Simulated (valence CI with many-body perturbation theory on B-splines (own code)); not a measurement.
## Level structure of Ac⁴⁰⁺

Computed by relativistic CI+MBPT: three valence electrons over a frozen Dirac-Fock core [Kr] 4d10, radial functions for each j: 7 s, 7 p, 7 d, 7 f, 4 g, 2 h, with the one-electron correlation potential Σ1, the two-electron term Σ2, the three-electron term Σ3, Breit, model QED; selected CI, second order for the rest, scaled by the run's own slope (own B-spline code, finite nucleus).

The last digits are not significant, and no measured levels were compared; by estimate large intervals hold to a few tenths of a per cent, small ones and those within an open d or f shell to about a per cent. Excitations out of the core, of the other parity, are not computed and may begin above about 229 eV (a cautious bound); beyond it only levels of the ground parity were kept, without lifetimes.

Levels 1 to 45 of 64, with energies above the lowest level, (4f5/2^3) J=9/2. "Leading %" is the weight of the configuration and term that name the level; weights of strongly mixed levels are sums over their largest components and can fall short. In the jj column 3d3/2^4 stands for four electrons in 3d with j = 3/2.

```
No.  Configuration  Term     J  E (× 10³ cm⁻¹)  Leading %  Second component      g             Leading jj
  1            4f3   4I°   9/2            0.00         66      28 % 4f3 2H°  0.796         4f5/2^3 (95 %)
  2            4f3   4F°   3/2           53.62         40      40 % 4f3 2D°  0.762         4f5/2^3 (95 %)
  3            4f3   4I°  11/2           82.08         89      10 % 4f3 2H°  0.973   4f5/2^2 4f7/2 (98 %)
  4            4f3   4G°   5/2           85.94         48      28 % 4f3 2F°  0.782         4f5/2^3 (90 %)
  5            4f3   2G°   9/2          112.49         35      25 % 4f3 4I°  1.000   4f5/2^2 4f7/2 (94 %)
  6            4f3   4I°  13/2          125.14         53      40 % 4f3 2K°  1.031   4f5/2^2 4f7/2 (82 %)
  7            4f3   4F°   5/2          130.93         64      18 % 4f3 4G°  0.968   4f5/2^2 4f7/2 (97 %)
  8            4f3   4S°   3/2          132.70         42      28 % 4f3 4F°  1.336   4f5/2^2 4f7/2 (97 %)
  9            4f3   2G°   7/2          134.00         53      28 % 4f3 4F°  1.003   4f5/2^2 4f7/2 (98 %)
 10            4f3   2K°  15/2          151.96         44      30 % 4f3 2L°  1.058   4f5/2^2 4f7/2 (84 %)
 11            4f3   4G°   7/2          155.59         64      22 % 4f3 4F°  1.058   4f5/2^2 4f7/2 (93 %)
 12            4f3   4D°   1/2          174.82         58      42 % 4f3 2P°  0.271   4f5/2^2 4f7/2 (98 %)
 13            4f3   2H°  11/2          175.85         42      37 % 4f3 2I°  1.059   4f5/2^2 4f7/2 (90 %)
 14            4f3   4D°   3/2          175.94         43      34 % 4f3 2D°  1.067   4f5/2^2 4f7/2 (90 %)
 15            4f3   4D°   5/2          176.89         40      34 % 4f3 2D°  1.123   4f5/2^2 4f7/2 (94 %)
 16            4f3   2H°   9/2          186.52         28      27 % 4f3 4F°  1.118   4f5/2^2 4f7/2 (68 %)
 17            4f3   2K°  13/2          192.76         49      46 % 4f3 4I°  1.015   4f5/2 4f7/2^2 (84 %)
 18            4f3   2H°   9/2          217.34         39      31 % 4f3 4G°  1.072   4f5/2 4f7/2^2 (91 %)
 19            4f3   4I°  15/2          221.99         51      49 % 4f3 2L°  1.067   4f5/2 4f7/2^2 (69 %)
 20            4f3   4F°   7/2          222.95         46      43 % 4f3 2G°  1.060   4f5/2 4f7/2^2 (97 %)
 21            4f3   2H°  11/2          226.55         73      11 % 4f3 2I°  1.070   4f5/2 4f7/2^2 (85 %)
 22            4f3   2D°   3/2          233.86         33      33 % 4f3 4S°  1.246   4f5/2 4f7/2^2 (93 %)
 23            4f3   2D°   5/2          248.63         72      18 % 4f3 4F°  1.177   4f5/2 4f7/2^2 (96 %)
 24            4f3   2H°   9/2          255.12         51      26 % 4f3 4G°  1.053   4f5/2 4f7/2^2 (84 %)
 25            4f3   4D°   7/2          256.85         75      14 % 4f3 2F°  1.328   4f5/2 4f7/2^2 (50 %)
 26            4f3   4G°  11/2          261.22         45      34 % 4f3 2I°  1.109   4f5/2 4f7/2^2 (93 %)
 27            4f3   2P°   1/2          263.13         58      42 % 4f3 4D°  0.381   4f5/2 4f7/2^2 (98 %)
 28            4f3   2I°  13/2          270.21         89      11 % 4f3 2K°  1.056   4f5/2 4f7/2^2 (98 %)
 29            4f3   2L°  17/2          276.70        100                    1.053  4f5/2 4f7/2^2 (100 %)
 30            4f3   2D°   3/2          277.78         47      36 % 4f3 4D°  1.007   4f5/2 4f7/2^2 (94 %)
 31            4f3   2F°   5/2          289.92         50      32 % 4f3 4D°  0.997   4f5/2 4f7/2^2 (97 %)
 32            4f3   2K°  15/2          310.21         56      24 % 4f3 4I°  1.067         4f7/2^3 (83 %)
 33            4f3   2G°   9/2          312.15         68      15 % 4f3 4F°  1.122         4f7/2^3 (57 %)
 34            4f3   2G°   7/2          324.51         46      43 % 4f3 2F°  1.037   4f5/2 4f7/2^2 (50 %)
 35            4f3   2F°   7/2          335.46         58      30 % 4f3 2G°  1.084   4f5/2 4f7/2^2 (84 %)
 36            4f3   2G°   9/2          342.63         66      25 % 4f3 2H°  1.074   4f5/2 4f7/2^2 (55 %)
 37            4f3   2D°   3/2          349.85         47      36 % 4f3 2P°  1.082         4f7/2^3 (96 %)
 38            4f3   2H°  11/2          350.46         55      27 % 4f3 4G°  1.104         4f7/2^3 (90 %)
 39            4f3   2D°   5/2          368.40         58      24 % 4f3 2F°  1.116         4f7/2^3 (64 %)
 40            4f3   2F°   5/2          450.25         92       5 % 4f3 2D°  0.883   4f5/2 4f7/2^2 (65 %)
 41            4f3   2F°   7/2          455.23         71      20 % 4f3 2G°  1.106         4f7/2^3 (78 %)
 42         4f2.5p   4I°   9/2          3332.3         57   32 % 4f2.5p 2H°  0.818   4f5/2^2 5p1/2 (99 %)
 43         4f2.5p   2G°   7/2          3346.6         41   35 % 4f2.5p 4H°  0.848   4f5/2^2 5p1/2 (99 %)
 44         4f2.5p   4G°   5/2          3366.8         53   36 % 4f2.5p 2F°  0.741   4f5/2^2 5p1/2 (96 %)
 45         4f2.5p   2D°   3/2          3374.3         44   33 % 4f2.5p 4F°  0.786   4f5/2^2 5p1/2 (95 %)
```

Where two levels of one J and parity lie close, their mixing, g and order are uncertain.

The ionisation energy to 4f2 3H_4 of the next ion comes out as 1814.8 eV (NIST: 1820 ± 90 eV (theoretical)). All 64 levels together are meant to be complete up to 1849.4 × 10³ cm⁻¹.

Timing: the run behind this took 48 s of wall time on one thread of Intel Xeon at 2.3 GHz. The host was shared with other jobs, which can slow a run.
